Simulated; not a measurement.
**Nudged elastic band run: ClF₂H₆NOSiZr**

Input:

```yaml
crystal:
  periodic: [false, false, false]
  atoms:
    - { symbol: Zr, position_ang: [-0.117445, -0.099675, 0.310062] }
    - { symbol: Cl, position_ang: [0.992705, -0.916945, 2.317614] }
    - { symbol: F, position_ang: [1.428031, 0.100368, -0.802142] }
    - { symbol: F, position_ang: [-0.72494, 1.729304, 0.193489] }
    - { symbol: O, position_ang: [-1.11294, -1.393285, -0.712442] }
    - { symbol: H, position_ang: [-1.237151, -1.979882, -1.438879] }
    - { symbol: "N", position_ang: [-2.123851, -0.17337, 1.777227] }
    - { symbol: H, position_ang: [-2.679742, -0.894645, 1.339694] }
    - { symbol: Si, position_ang: [-3.075051, 1.328786, 2.03687] }
    - { symbol: H, position_ang: [-4.201596, 1.018064, 2.946777] }
    - { symbol: H, position_ang: [-2.193757, 2.321383, 2.669076] }
    - { symbol: H, position_ang: [-3.603543, 1.758511, 0.733515] }
    - { symbol: H, position_ang: [-1.799218, -0.561614, 2.65134] }
basis:
  gaussian: { orbitals: def2-SVP }
hamiltonian:
  xc: hf
neb:
  order_check: false
  images: 7
  f_tol: 0.05
  max_iterations: 60
  final_atoms:
    - { symbol: Zr, position_ang: [-0.83244008, 0.23197946, 0.00219166] }
    - { symbol: Cl, position_ang: [0.55699474, -2.36813448, 2.92291203] }
    - { symbol: F, position_ang: [0.6749752, 0.3435027, 1.22183793] }
    - { symbol: F, position_ang: [-0.75056472, 1.7816467, -1.12568098] }
    - { symbol: O, position_ang: [-0.79318834, -1.390051, -1.00423267] }
    - { symbol: H, position_ang: [-0.68818012, -2.18499184, -1.49652788] }
    - { symbol: "N", position_ang: [-2.57928948, 0.27571195, 1.06673209] }
    - { symbol: H, position_ang: [-3.10823311, -0.58485265, 1.08082397] }
    - { symbol: Si, position_ang: [-3.32914683, 1.54683882, 1.99597664] }
    - { symbol: H, position_ang: [-3.53805237, 1.14877253, 3.40922533] }
    - { symbol: H, position_ang: [-2.40857273, 2.71011436, 1.95046428] }
    - { symbol: H, position_ang: [-4.64348523, 1.94994651, 1.4388069] }
    - { symbol: H, position_ang: [0.99068506, -1.22348305, 2.5596717] }
  initial_path:
    images:
      - { positions_ang: [[-0.117445, -0.099675, 0.310062], [0.992705, -0.916945, 2.317614], [1.428031, 0.100368, -0.802142], [-0.72494, 1.729304, 0.193489], [-1.11294, -1.393285, -0.712442], [-1.237151, -1.979882, -1.438879], [-2.123851, -0.17337, 1.777227], [-2.679742, -0.894645, 1.339694], [-3.075051, 1.328786, 2.03687], [-4.201596, 1.018064, 2.946777], [-2.193757, 2.321383, 2.669076], [-3.603543, 1.758511, 0.733515], [-1.799218, -0.561614, 2.65134]] }
      - { positions_ang: [[-0.08302602, -0.07308299, 0.23980551], [0.73183085, -0.72350241, 2.46177058], [1.54657468, 0.07073259, -0.74811097], [-0.75521972, 1.71783237, 0.00383223], [-1.08182322, -1.4480366, -0.72710754], [-1.29687304, -2.0106659, -1.08795051], [-2.18768485, -0.11787976, 1.52406419], [-2.78655, -0.79785463, 1.06247955], [-3.0236826, 1.25501696, 2.08120356], [-4.04749902, 0.80951635, 3.00045786], [-2.06494265, 2.13645892, 2.71594882], [-3.63740977, 1.85060356, 0.99742689], [-1.76219265, -0.43213845, 2.49838085]] }
      - { positions_ang: [[-0.04860704, -0.04649098, 0.16954902], [0.47095671, -0.53005982, 2.60592716], [1.66511837, 0.04109718, -0.69407994], [-0.78549943, 1.70636073, -0.18582455], [-1.05070643, -1.50278821, -0.74177308], [-1.35659508, -2.04144979, -0.73702203], [-2.2515187, -0.06238953, 1.27090138], [-2.89335799, -0.70106426, 0.78526509], [-2.97231421, 1.18124791, 2.12553711], [-3.89340205, 0.6009687, 3.05413871], [-1.9361283, 1.95153483, 2.76282164], [-3.67127654, 1.94269612, 1.26133878], [-1.72516731, -0.30266289, 2.3454217]] }
      - { positions_ang: [[-0.01418806, -0.01989898, 0.09929253], [0.21008256, -0.33661724, 2.75008373], [1.78366205, 0.01146177, -0.64004891], [-0.81577915, 1.6948891, -0.37548132], [-1.01958965, -1.55753981, -0.75643861], [-1.41631712, -2.07223369, -0.38609354], [-2.31535255, -0.00689929, 1.01773857], [-3.00016599, -0.60427389, 0.50805064], [-2.92094581, 1.10747887, 2.16987067], [-3.73930507, 0.39242106, 3.10781957], [-1.80731394, 1.76661075, 2.80969446], [-3.70514331, 2.03478868, 1.52525066], [-1.68814196, -0.17318734, 2.19246256]] }
      - { positions_ang: [[0.02023092, 0.00669303, 0.02903605], [-0.05079158, -0.14317465, 2.89424031], [1.90220574, -0.01817364, -0.58601788], [-0.84605886, 1.68341747, -0.56513809], [-0.98847287, -1.61229141, -0.77110415], [-1.47603916, -2.10301758, -0.03516506], [-2.37918641, 0.04859095, 0.76457576], [-3.10697398, -0.50748352, 0.23083619], [-2.86957742, 1.03370983, 2.21420423], [-3.5852081, 0.18387341, 3.16150043], [-1.67849959, 1.58168666, 2.85656728], [-3.73901008, 2.12688123, 1.78916255], [-1.65111662, -0.04371178, 2.03950341]] }
      - { positions_ang: [[-0.19293683, 0.06301464, 0.02232495], [0.101155, -0.69941461, 2.90140824], [1.5953981, 0.07224545, -0.13405393], [-0.82218532, 1.70797478, -0.70527381], [-0.93965174, -1.55673131, -0.82938628], [-1.2790744, -2.12351115, -0.40050576], [-2.42921218, 0.1053712, 0.84011484], [-3.10728876, -0.52682581, 0.44333313], [-2.98446977, 1.16199208, 2.15964733], [-3.57341916, 0.42509819, 3.22343165], [-1.86101788, 1.86379359, 2.63004153], [-3.96512887, 2.08264755, 1.70157364], [-0.9906662, -0.3386546, 2.16954548]] }
      - { positions_ang: [[-0.40610458, 0.11933625, 0.01561385], [0.25310158, -1.25565456, 2.90857617], [1.28859047, 0.16266453, 0.31791003], [-0.79831179, 1.73253209, -0.84540954], [-0.8908306, -1.50117121, -0.88766841], [-1.08210964, -2.14400471, -0.76584647], [-2.47923794, 0.16215145, 0.91565392], [-3.10760355, -0.54616809, 0.65583008], [-3.09936212, 1.29027432, 2.10509043], [-3.56163023, 0.66632297, 3.28536288], [-2.04353616, 2.14590051, 2.40351578], [-4.19124766, 2.03841387, 1.61398472], [-0.33021578, -0.63359741, 2.29958755]] }
      - { positions_ang: [[-0.61927233, 0.17565785, 0.00890276], [0.40504816, -1.81189452, 2.9157441], [0.98178283, 0.25308362, 0.76987398], [-0.77443825, 1.75708939, -0.98554526], [-0.84200947, -1.44561111, -0.94595054], [-0.88514488, -2.16449828, -1.13118717], [-2.52926371, 0.2189317, 0.99119301], [-3.10791833, -0.56551037, 0.86832702], [-3.21425447, 1.41855657, 2.05053354], [-3.5498413, 0.90754775, 3.3472941], [-2.22605445, 2.42800743, 2.17699003], [-4.41736644, 1.99418019, 1.52639581], [0.33023464, -0.92854023, 2.42962963]] }
      - { positions_ang: [[-0.83244008, 0.23197946, 0.00219166], [0.55699474, -2.36813448, 2.92291203], [0.6749752, 0.3435027, 1.22183793], [-0.75056472, 1.7816467, -1.12568098], [-0.79318834, -1.390051, -1.00423267], [-0.68818012, -2.18499184, -1.49652788], [-2.57928948, 0.27571195, 1.06673209], [-3.10823311, -0.58485265, 1.08082397], [-3.32914683, 1.54683882, 1.99597664], [-3.53805237, 1.14877253, 3.40922533], [-2.40857273, 2.71011436, 1.95046428], [-4.64348523, 1.94994651, 1.4388069], [0.99068506, -1.22348305, 2.5596717]] }
```

Command:

```bash
$ dft run input.yaml --threads 4 --pin off --max-ram 5120MiB --backend cpu --events-out ev --progress --plain --runs-dir out
```

Output, in part (warnings, iteration lines, the closing report on the highest movable image, with atoms numbered from 0):

```
NEB end point (image 0): max|allowed force component| = 4.311e-3 eV/Å (the criterion of neb.relax_end_points is 1.000e-2)
NEB end point (image 8): max|allowed force component| = 1.456e-2 eV/Å (the criterion of neb.relax_end_points is 1.000e-2)
NEB iter   1: max|band force component| = 6.298e1 eV/Å  barrier→ = 10.1279 eV  barrier← = 8.4792 eV  Δτ_max = 0.2000 Å  (367 SCF iters)
NEB iter   2: max|band force component| = 5.425e0 eV/Å  barrier→ = 3.6404 eV  barrier← = 1.9917 eV  Δτ_max = 0.2000 Å  (292 SCF iters)
NEB iter   3: max|band force component| = 3.264e0 eV/Å  barrier→ = 2.6941 eV  barrier← = 1.0454 eV  Δτ_max = 0.2000 Å  (264 SCF iters)
NEB iter   4: max|band force component| = 2.055e0 eV/Å  barrier→ = 2.4884 eV  barrier← = 0.8397 eV  Δτ_max = 0.2000 Å  (262 SCF iters)
NEB iter   5: max|band force component| = 2.253e0 eV/Å  barrier→ = 2.3362 eV  barrier← = 0.6875 eV  Δτ_max = 0.2000 Å  (265 SCF iters)
NEB iter   6: max|band force component| = 2.327e0 eV/Å  barrier→ = 2.2002 eV  barrier← = 0.5515 eV  Δτ_max = 0.2000 Å  (264 SCF iters)
NEB iter   7: max|band force component| = 2.480e0 eV/Å  barrier→ = 2.0663 eV  barrier← = 0.4176 eV  Δτ_max = 0.2000 Å  (265 SCF iters)
NEB iter   8: max|band force component| = 2.246e0 eV/Å  barrier→ = 1.9975 eV  barrier← = 0.3488 eV  Δτ_max = 0.1957 Å  (263 SCF iters)
NEB iter   9: max|band force component| = 2.186e0 eV/Å  barrier→ = 1.9160 eV  barrier← = 0.2673 eV  Δτ_max = 0.1975 Å  (263 SCF iters)
NEB iter  10: max|band force component| = 1.841e0 eV/Å  barrier→ = 2.0424 eV  barrier← = 0.3937 eV  Δτ_max = 0.2000 Å  (264 SCF iters)
NEB iter  11: max|band force component| = 1.713e0 eV/Å  barrier→ = 2.4796 eV  barrier← = 0.8309 eV  Δτ_max = 0.2000 Å  (266 SCF iters)
NEB iter  12: max|band force component| = 1.361e0 eV/Å  barrier→ = 2.6758 eV  barrier← = 1.0271 eV  Δτ_max = 0.2000 Å  (268 SCF iters)
NEB iter  13: max|band force component| = 1.549e0 eV/Å  barrier→ = 2.3321 eV  barrier← = 0.6834 eV  Δτ_max = 0.1020 Å  (267 SCF iters)
NEB iter  14: max|band force component| = 9.068e-1 eV/Å  barrier→ = 2.1740 eV  barrier← = 0.5253 eV  Δτ_max = 0.1013 Å  (267 SCF iters)
NEB iter  15: max|band force component| = 6.632e-1 eV/Å  barrier→ = 2.0646 eV  barrier← = 0.4159 eV  Δτ_max = 0.1000 Å  (268 SCF iters)
NEB iter  16: max|band force component| = 5.976e-1 eV/Å  barrier→ = 2.0090 eV  barrier← = 0.3603 eV  Δτ_max = 0.1002 Å  (275 SCF iters)
NEB iter  17: max|band force component| = 5.019e-1 eV/Å  barrier→ = 1.9593 eV  barrier← = 0.3106 eV  CI = image 4  Δτ_max = 0.1007 Å  (272 SCF iters)
NEB iter  18: max|band force component| = 3.706e-1 eV/Å  barrier→ = 2.0164 eV  barrier← = 0.3677 eV  CI = image 4  Δτ_max = 0.1046 Å  (273 SCF iters)
NEB iter  19: max|band force component| = 5.450e-1 eV/Å  barrier→ = 2.0059 eV  barrier← = 0.3572 eV  CI = image 4  Δτ_max = 0.1662 Å  (273 SCF iters)
NEB iter  20: max|band force component| = 7.459e-1 eV/Å  barrier→ = 2.0301 eV  barrier← = 0.3814 eV  CI = image 4  Δτ_max = 0.2000 Å  (271 SCF iters)
NEB iter  21: max|band force component| = 4.233e-1 eV/Å  barrier→ = 2.0947 eV  barrier← = 0.4460 eV  CI = image 4  Δτ_max = 0.2000 Å  (268 SCF iters)
NEB iter  22: max|band force component| = 1.294e0 eV/Å  barrier→ = 2.1343 eV  barrier← = 0.4856 eV  CI = image 4  Δτ_max = 0.0999 Å  (269 SCF iters)
NEB iter  23: max|band force component| = 5.250e-1 eV/Å  barrier→ = 2.1094 eV  barrier← = 0.4607 eV  CI = image 4  Δτ_max = 0.1991 Å  (273 SCF iters)
NEB iter  24: max|band force component| = 3.090e-1 eV/Å  barrier→ = 2.0933 eV  barrier← = 0.4445 eV  CI = image 4  Δτ_max = 0.1959 Å  (271 SCF iters)
NEB iter  25: max|band force component| = 1.339e-1 eV/Å  barrier→ = 2.0816 eV  barrier← = 0.4329 eV  CI = image 4  Δτ_max = 0.1498 Å  (272 SCF iters)
NEB iter  26: max|band force component| = 1.208e-1 eV/Å  barrier→ = 2.0740 eV  barrier← = 0.4252 eV  CI = image 4  Δτ_max = 0.0726 Å  (276 SCF iters)
NEB iter  27: max|band force component| = 1.046e-1 eV/Å  barrier→ = 2.0663 eV  barrier← = 0.4176 eV  CI = image 4  Δτ_max = 0.0750 Å  (277 SCF iters)
NEB iter  28: max|band force component| = 1.148e-1 eV/Å  barrier→ = 2.0608 eV  barrier← = 0.4121 eV  CI = image 4  Δτ_max = 0.0756 Å  (273 SCF iters)
NEB iter  29: max|band force component| = 8.177e-2 eV/Å  barrier→ = 2.0562 eV  barrier← = 0.4075 eV  CI = image 4  Δτ_max = 0.0749 Å  (274 SCF iters)
NEB iter  30: max|band force component| = 4.838e-2 eV/Å  barrier→ = 2.0522 eV  barrier← = 0.4035 eV  CI = image 4  Δτ_max = 0.0749 Å  (276 SCF iters)
NEB iter  31: max|band force component| = 1.005e-1 eV/Å  barrier→ = 2.0494 eV  barrier← = 0.4007 eV  CI = image 4  Δτ_max = 0.1527 Å  (38 SCF iters)
NEB iter  32: max|band force component| = 5.176e-1 eV/Å  barrier→ = 2.0473 eV  barrier← = 0.3986 eV  CI = image 4  Δτ_max = 0.0750 Å  (269 SCF iters)
NEB iter  33: max|band force component| = 2.024e-1 eV/Å  barrier→ = 2.0468 eV  barrier← = 0.3981 eV  CI = image 4  Δτ_max = 0.1495 Å  (273 SCF iters)
NEB iter  34: max|band force component| = 3.849e-1 eV/Å  barrier→ = 2.0468 eV  barrier← = 0.3981 eV  CI = image 4  Δτ_max = 0.0760 Å  (272 SCF iters)
NEB iter  35: max|band force component| = 8.239e-2 eV/Å  barrier→ = 2.0466 eV  barrier← = 0.3979 eV  CI = image 4  Δτ_max = 0.0508 Å  (271 SCF iters)
NEB iter  36: max|band force component| = 4.874e-2 eV/Å  barrier→ = 2.0466 eV  barrier← = 0.3979 eV  CI = image 4  Δτ_max = 0.0000 Å  (729 SCF iters)
Total energy: -30652.05332628 eV, -1126.4421830329 hartree
Atom 0 at    -0.589399    -0.004727     0.016313 Å, force     0.000836    -0.001416    -0.000200 eV/Å
Atom 1 at    -0.248901    -1.660353     2.478417 Å, force    -0.001049    -0.000476    -0.000875 eV/Å
Atom 2 at     1.085418     0.744111     0.555600 Å, force     0.000717     0.000050    -0.000173 eV/Å
Atom 3 at    -1.165851     1.336996    -1.213958 Å, force     0.000244     0.000316     0.000527 eV/Å
Atom 4 at    -0.609046    -1.608966    -1.010715 Å, force    -0.002351     0.002364    -0.003149 eV/Å
Atom 5 at    -0.471641    -2.400460    -1.500837 Å, force     0.001298    -0.001365     0.002354 eV/Å
Atom 6 at    -2.255351     0.078427     1.401765 Å, force    -0.001154     0.003950     0.005165 eV/Å
Atom 7 at    -3.028857    -0.507150     1.111306 Å, force     0.000759    -0.001109    -0.000084 eV/Å
Atom 8 at    -2.834494     1.482839     2.296920 Å, force     0.001319    -0.003930    -0.002160 eV/Å
Atom 9 at    -3.359758     1.082276     3.621909 Å, force    -0.000218    -0.000016     0.000037 eV/Å
Atom 10 at    -1.672713     2.382365     2.476834 Å, force    -0.000426     0.000409    -0.000371 eV/Å
Atom 11 at    -3.904300     2.186021     1.555498 Å, force    -0.000050    -0.000084    -0.000541 eV/Å
Atom 12 at    -1.393604    -0.874379     2.233149 Å, force     0.000074     0.001307    -0.000529 eV/Å
Dipole moment:    -0.586677    -0.439702    -0.117263 e Å
```

The run converged. The band force fell under the threshold earlier too, but the program's further tests of the path sent the band on. Neighbouring images differ by up to 1.7 eV, so the band resolves the path poorly. A vibrational analysis at the climbing image gives one clearly imaginary mode, 731i cm⁻¹: a first-order saddle point. The orbitals stay closed-shell, which can raise the energy where a bond breaks towards radicals; this wasn't checked here.

Final band (atoms are numbered from 1 in the order of the input):

```json
{"image": "0", "path coordinate (Å)": "0.00", "energy (kJ/mol)": "0.0", "Zr1–Cl2 (Å)": "2.44", "N7–H13 (Å)": "1.01", "Cl2–H13 (Å)": "2.83"}
{"image": "1", "path coordinate (Å)": "1.16", "energy (kJ/mol)": "1.2", "Zr1–Cl2 (Å)": "2.44", "N7–H13 (Å)": "1.01", "Cl2–H13 (Å)": "2.87"}
{"image": "2", "path coordinate (Å)": "2.33", "energy (kJ/mol)": "8.5", "Zr1–Cl2 (Å)": "2.46", "N7–H13 (Å)": "1.01", "Cl2–H13 (Å)": "2.76"}
{"image": "3", "path coordinate (Å)": "3.49", "energy (kJ/mol)": "29.9", "Zr1–Cl2 (Å)": "2.52", "N7–H13 (Å)": "1.01", "Cl2–H13 (Å)": "2.37"}
{"image": "4", "path coordinate (Å)": "4.65", "energy (kJ/mol)": "197.5", "Zr1–Cl2 (Å)": "2.99", "N7–H13 (Å)": "1.53", "Cl2–H13 (Å)": "1.41"}
{"image": "5", "path coordinate (Å)": "5.81", "energy (kJ/mol)": "172.4", "Zr1–Cl2 (Å)": "3.86", "N7–H13 (Å)": "2.40", "Cl2–H13 (Å)": "1.28"}
{"image": "6", "path coordinate (Å)": "6.96", "energy (kJ/mol)": "169.6", "Zr1–Cl2 (Å)": "3.88", "N7–H13 (Å)": "3.30", "Cl2–H13 (Å)": "1.27"}
{"image": "7", "path coordinate (Å)": "8.11", "energy (kJ/mol)": "162.5", "Zr1–Cl2 (Å)": "3.91", "N7–H13 (Å)": "3.71", "Cl2–H13 (Å)": "1.28"}
{"image": "8", "path coordinate (Å)": "9.26", "energy (kJ/mol)": "159.1", "Zr1–Cl2 (Å)": "4.15", "N7–H13 (Å)": "4.15", "Cl2–H13 (Å)": "1.28"}
```

Run time: 7.4 min on 4 threads of Arm Neoverse V2, on a shared host, peak memory 0.51 GiB.
